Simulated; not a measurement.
Coupled-cluster run, C3H3F5O (`OC(F)(C(F)F)C(F)F`).

```yaml
crystal:
  periodic: [false, false, false]
  atoms:
    - {symbol: O, position_ang: [1.306771, 0.951027, 0.068548]}
    - {symbol: C, position_ang: [0.441303, -0.078649, -0.096822]}
    - {symbol: F, position_ang: [1.051967, -1.137740, -0.744095]}
    - {symbol: C, position_ang: [-0.759839, 0.280775, -0.982062]}
    - {symbol: F, position_ang: [-0.267411, 0.858693, -2.109323]}
    - {symbol: F, position_ang: [-1.546310, 1.181143, -0.372009]}
    - {symbol: C, position_ang: [0.066978, -0.611807, 1.289185]}
    - {symbol: F, position_ang: [-0.866553, -1.579960, 1.144993]}
    - {symbol: F, position_ang: [-0.445602, 0.355570, 2.062879]}
    - {symbol: H, position_ang: [1.411641, 1.413976, -0.771975]}
    - {symbol: H, position_ang: [-1.345766, -0.596771, -1.261073]}
    - {symbol: H, position_ang: [0.952830, -1.036247, 1.771762]}
basis:
  gaussian: {orbitals: def2-TZVPP}
correlation: {method: ccsd_t}
output: {orbitals: {seedname: orbitals}}
```

```sh
$ dft run in.yaml --threads 5 --pin off --events-out ev --progress --plain --max-ram 66560MiB --backend cuda --devices 0, --max-vram 37GiB
```

Log, shortened:

```
Functional definition: HF
2092 factors; integrals over basis functions are off by at most 8.9e-4 eV
mean field evaluation 1: about -18707.5653 eV, gradient 5.5e1 eV
mean field evaluation 2: about -18707.9436 eV, gradient 5.5e1 eV
mean field evaluation 4: about -18713.3669 eV, gradient 4.9e0 eV
mean field evaluation 8: about -18713.4476 eV, gradient 2.8e-1 eV
mean field -18713.44800152 eV, -687.7065296251 hartree, gradient 2.1e-6 eV, S^2 0.000000; 0 other end points of the search recorded, 0 dependent functions left out
9 core orbitals not correlated: weight in the atoms' cores, before any rotation towards them, 1.000 or more for the frozen orbitals, at most 0.000 for the correlated occupied ones
reference -18713.44800152 eV, -687.7065296251 hartree; 28, 28 occupied and 284, 284 virtual orbitals, 2092 factors
second order -53.26723235 eV of doubles, -0.00000000 eV of singles
cycle   1  -52.48098632 eV  change    7.9e-1 eV  update   1.4e-1
cycle   2  -53.55037368 eV  change    -1.1e0 eV  update   4.1e-2
cycle   3  -53.79248729 eV  change   -2.4e-1 eV  update   1.9e-2
cycle   4  -53.76120864 eV  change    3.1e-2 eV  update   4.1e-3
cycle   5  -53.75735560 eV  change    3.9e-3 eV  update   1.9e-3
cycle   6  -53.75996445 eV  change   -2.6e-3 eV  update   6.1e-4
cycle   7  -53.75973965 eV  change    2.2e-4 eV  update   2.3e-4
cycle   8  -53.75948773 eV  change    2.5e-4 eV  update   6.4e-5
cycle   9  -53.75950519 eV  change   -1.7e-5 eV  update   2.3e-5
perturbative correction -1.80945058 eV, -0.0664960822 hartree
Total energy: -18769.01695729 eV, -689.7486510836 hartree
```

Run time 22 s (5 threads of an AMD EPYC 7R13 on a shared host and a share of an NVIDIA H100 80 GB); peak host memory 0.86 GiB.

MP2 recovers 95.9 % of the CCSD(T) correlation energy and the triples give 3.3 %; T1 = 0.0121.
